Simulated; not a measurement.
Species: H2AlClN, SMILES `[NH2][Al-][Cl]` (charge -1, multiplicity 1).

Q: Give a relaxed geometry from PBE0-D3(BJ)/def2-TZVPD.

A: One answer among several that fit: the end point of this relaxation (other conformers can exist; outside a Z-matrix the atoms follow the SMILES, hydrogens last).
Z-matrix (Å, degrees):
```
N
H 1 1.0100
H 1 1.0120 2 110.54
Al 1 1.8355 2 123.52 3 -179.99
Cl 4 2.3143 1 95.81 2 -179.93
```
